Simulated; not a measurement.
Results of a calculation; reference values are marked as such.
All-electron atom: Fm LXIX in [Ar] 3d10 4s2 4p2. Level of theory: Dirac Kohn-Sham, exchange-only PBE, spin-unpolarised, spherical densities, finite nucleus; open shells fill j = l - 1/2 first; Fermi nuclear charge, rms radius 5.89 fm (estimated from 0.836 A^(1/3) + 0.57 fm) (a radial shooting solver on a logarithmic mesh with Libxc functionals).

Normalised radial functions P(r) = r R(r) (large component), r in bohr:

```
   r/bohr * 4p1/2, o 4p3/2 (the largest magnitude, 2.35, reaches the edge; | marks zero, & curves that meet)
 0.001287                             o*
 0.001637                             o *
 0.002064                             o *
 0.002624                             |o *
 0.003309                             |o *
 0.004207                             |o  *
 0.005348                             | o  *
 0.006744                             |  o  *
 0.008573                             |   o   *
  0.01081                             |     o  *
  0.01374                             |       o  *
  0.01733                             |         o *
  0.02204                             |          o*
  0.02779                             |          *o
  0.03533                             |      *   o
  0.04491                             *      o
  0.05664                      *      o
    0.072              *     o        |
   0.0908            *o               |
   0.1154             o    *          |
   0.1456                       o     |  *
   0.1851                             |         o        *
   0.2334                             |                      o   *
   0.2967                             |                       * o
   0.3771                             |            *   o
   0.4756                             |    * o
   0.6046                             |*o
   0.7625                             &
```

4p1/2: eigenvalue -5392.2 eV, 2 radial nodes at r = 0.0456, 0.140 bohr, <r> = 0.247 bohr, 90 % of the charge inside 0.354 bohr. 4p3/2 (empty): eigenvalue -4885.3 eV, 2 radial nodes at r = 0.0565, 0.161 bohr, <r> = 0.273 bohr, 90 % of the charge inside 0.390 bohr.

The calculation behind this took 0.08 s (wall time) on one thread (processor not recorded).
